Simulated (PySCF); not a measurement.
A series of related molecules.

All values: CAM-B3LYP/def2-SVPD (PySCF) at PBE0-D3(BJ)/def2-SVP geometries, gas phase, one conformer each. Core orbitals are frozen in the response; Δα² is half the sum of the squared differences of the principal polarisabilities. The calculation is non-relativistic, for germanium too.

Question: Rank by vertical ionisation energy (ΔSCF), lowest first.
A. `O=C(O)[Si@@H]1CC[SiH2]O1`
B. `[SiH2]1CC[Si@H](B(O)O)O1`
C. `[SiH2]1CC[Si@H](O1)C#CC`
D. `[SiH2]1CC[Si@H](C(=S)C)O1`
E. `NC(=O)[Si@H]1CC[SiH2]O1`
F. `O1[Si@H](CC[SiH2]1)CN`

Answer: D (8.48 eV), F (8.71 eV), E (9.17 eV), C (9.64 eV), B (9.79 eV), A (10.06 eV).

Question: Rank by mean static polarisability, lowest first.
A. `C1C[Si@H](C2CC2)O[SiH2]1`
B. `OB(O)[Si@H]1CC[SiH2]O1`
C. `[SiH2]1O[Si@H](CC1)C(C)=S`
D. `CN(C)C(=O)[Si@H]1CC[SiH2]O1`
E. `O=C(O)[Si@@H]1CC[SiH2]O1`
F. `[O]([Si@@H]1O[SiH2]CC1)[GeH3]`

Answer: E (13.64 Å³), B (14.14 Å³), F (15.49 Å³), A (15.80 Å³), C (17.61 Å³), D (18.07 Å³).

Question: Rank by HOMO energy, highest first.
A. `CC(=S)[Si@H]1CC[SiH2]O1`
B. `C1C[Si@H](C2CC2)O[SiH2]1`
C. `NC(=O)[Si@H]1CC[SiH2]O1`
D. `OB(O)[Si@H]1CC[SiH2]O1`
E. `c1csc([Si@H]2CC[SiH2]O2)c1`
F. `C(C)#C[Si@H]1O[SiH2]CC1`

Answer: A (-7.78 eV), E (-8.19 eV), C (-8.44 eV), F (-8.93 eV), D (-9.09 eV), B (-9.27 eV).

All values together:

| SMILES | formula | μ (D) | HOMO (eV) | LUMO (eV) | α (Å³) | Δα (Å³) | electrons | α per electron (Å³) | ΔSCF removal energy (eV) |
| --- | --- | --- | --- | --- | --- | --- | --- | --- | --- |
| CN(C)[Si@H]1CC[SiH2]O1 | C4H13NOSi2 | 1.88 | -7.69 | 1.16 | 15.72 | 2.73 | 80 | 0.197 | 8.27 |
| c1csc([Si@H]2CC[SiH2]O2)c1 | C6H10OSSi2 | 1.67 | -8.19 | 0.23 | 19.83 | 7.10 | 98 | 0.202 | 8.75 |
| [GeH3][O][Si@H]1CC[SiH2]O1 | C2H10GeO2Si2 | 1.20 | -9.23 | 0.81 | 15.49 | 2.72 | 98 | 0.158 | 9.88 |
| OB(O)[Si@H]1CC[SiH2]O1 | C2H9BO3Si2 | 1.35 | -9.09 | 0.62 | 14.14 | 2.68 | 78 | 0.181 | 9.79 |
| CC[Si@@H]1CC[SiH2]O1 | C4H12OSi2 | 1.70 | -9.37 | 1.19 | 14.56 | 3.72 | 72 | 0.202 | 10.03 |
| CC#C[Si@@H]1CC[SiH2]O1 | C5H10OSi2 | 2.44 | -8.93 | 0.89 | 16.21 | 6.43 | 76 | 0.213 | 9.64 |
| CC(=S)[Si@H]1CC[SiH2]O1 | C4H10OSSi2 | 1.85 | -7.78 | -1.37 | 17.61 | 6.36 | 86 | 0.205 | 8.48 |
| NC(=O)[Si@H]1CC[SiH2]O1 | C3H9NO2Si2 | 3.10 | -8.44 | 0.76 | 14.33 | 3.75 | 78 | 0.184 | 9.17 |
| NC[Si@H]1CC[SiH2]O1 | C3H11NOSi2 | 2.12 | -7.87 | 1.06 | 14.07 | 2.51 | 72 | 0.195 | 8.71 |
| O=C(O)[Si@@H]1CC[SiH2]O1 | C3H8O3Si2 | 2.74 | -9.26 | 0.19 | 13.64 | 3.62 | 78 | 0.175 | 10.06 |
| C1C[Si@H](C2CC2)O[SiH2]1 | C5H12OSi2 | 1.74 | -9.27 | 1.20 | 15.80 | 4.60 | 78 | 0.203 | 9.90 |
| CN(C)C(=O)[Si@H]1CC[SiH2]O1 | C5H13NO2Si2 | 2.55 | -8.43 | 0.78 | 18.07 | 5.42 | 94 | 0.192 | 8.95 |

Conformers: `[CH3:1][N:2]([CH3:3])[Si@H:4]1[CH2:5][CH2:6][SiH2:7][O:8]1` with C1–N2–Si4–C5 -147°, N2–Si4–C5–C6 81°, Si4–C5–C6–Si7 36°, C5–C6–Si7–O8 -26°, C6–Si7–O8–Si4 3°; `[cH:1]1[cH:2][s:3][c:4]([Si@H:5]2[CH2:6][CH2:7][SiH2:8][O:9]2)[cH:10]1` with S3–C4–Si5–C6 71°, C4–Si5–C6–C7 81°, Si5–C6–C7–Si8 37°, C6–C7–Si8–O9 -28°, C7–Si8–O9–Si5 7°; `[GeH3:1][O:2][Si@H:3]1[CH2:4][CH2:5][SiH2:6][O:7]1` with Ge1–O2–Si3–C4 -111°, O2–Si3–C4–C5 142°, Si3–C4–C5–Si6 -33°, C4–C5–Si6–O7 29°, C5–Si6–O7–Si3 -12°; `[OH:1][B:2]([OH:3])[Si@H:4]1[CH2:5][CH2:6][SiH2:7][O:8]1` with H–O1–B2–O3 180°, O1–B2–O3–H -1°, O1–B2–Si4–C5 -112°, B2–Si4–C5–C6 81°, Si4–C5–C6–Si7 35°, C5–C6–Si7–O8 -31°, C6–Si7–O8–Si4 13°; `[CH3:1][CH2:2][Si@@H:3]1[CH2:4][CH2:5][SiH2:6][O:7]1` with C1–C2–Si3–C4 -65°, C2–Si3–C4–C5 -146°, Si3–C4–C5–Si6 33°, C4–C5–Si6–O7 -27°, C5–Si6–O7–Si3 9°; `[CH3:1][C:2]#[C:3][Si@@H:4]1[CH2:5][CH2:6][SiH2:7][O:8]1` with C3–Si4–C5–C6 -86°, Si4–C5–C6–Si7 -35°, C5–C6–Si7–O8 27°, C6–Si7–O8–Si4 -6°; `[CH3:1][C:2](=[S:3])[Si@H:4]1[CH2:5][CH2:6][SiH2:7][O:8]1` with C1–C2–Si4–C5 -112°, C2–Si4–C5–C6 143°, Si4–C5–C6–Si7 -34°, C5–C6–Si7–O8 29°, C6–Si7–O8–Si4 -12°; `[NH2:1][C:2](=[O:3])[Si@H:4]1[CH2:5][CH2:6][SiH2:7][O:8]1` with N1–C2–Si4–C5 -113°, C2–Si4–C5–C6 143°, Si4–C5–C6–Si7 -33°, C5–C6–Si7–O8 27°, C6–Si7–O8–Si4 -8°; `[NH2:1][CH2:2][Si@H:3]1[CH2:4][CH2:5][SiH2:6][O:7]1` with H–N1–C2–Si3 -66° and 50°, N1–C2–Si3–C4 -163°, C2–Si3–C4–C5 87°, Si3–C4–C5–Si6 34°, C4–C5–Si6–O7 -28°, C5–Si6–O7–Si3 10°; `[O:1]=[C:2]([OH:3])[Si@@H:4]1[CH2:5][CH2:6][SiH2:7][O:8]1` with O1–C2–O3–H -1°, O1–C2–Si4–C5 -111°, C2–Si4–C5–C6 -143°, Si4–C5–C6–Si7 33°, C5–C6–Si7–O8 -28°, C6–Si7–O8–Si4 11°; `[CH2:1]1[CH2:2][Si@H:3]([CH:4]2[CH2:5][CH2:6]2)[O:7][SiH2:8]1` with C2–Si3–C4–C5 90°, Si8–C1–C2–Si3 -34°, C1–C2–Si3–C4 148°, Si3–C4–C5–C6 110°, C2–Si3–O7–Si8 -9°; `[CH3:1][N:2]([CH3:3])[C:4](=[O:5])[Si@H:6]1[CH2:7][CH2:8][SiH2:9][O:10]1` with C1–N2–C4–O5 0°, N2–C4–Si6–C7 -119°, C4–Si6–C7–C8 151°, Si6–C7–C8–Si9 -33°, C7–C8–Si9–O10 27°, C8–Si9–O10–Si6 -10°.

By how much does the ΔSCF value exceed −ε(HOMO) over the species that have both?

By 0.52 to 0.84 eV, 0.67 eV on average, over 12 species.

Timing: 12 timed runs behind this (TDDFT CAM-B3LYP/def2-SVPD; inputs of 16 to 23 atoms) took 3.5 to 15 min of wall time each (median 5.6 min), on one thread of various Arm Neoverse processors. The hosts were shared, so the times are rough.
